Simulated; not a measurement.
The gradient vanishes at this geometry of CoH2 (point group C2v).

```xyz
3

Co    -0.0078    -0.0176    -0.3607
H      1.4687    -0.0161     0.1499
H     -1.4609     0.0338     0.2106
```
Charge 0, spin multiplicity 4.

Task: Is this stationary point a minimum or a saddle point for r2SCAN/def2-TZVP, unrestricted as run? Give the evidence from the Hessian.

Result: Minimum. Modes (cm⁻¹): 655, 1756, 1825. No other multiplicity that converged ends lower. At this point <S²> = 3.76.
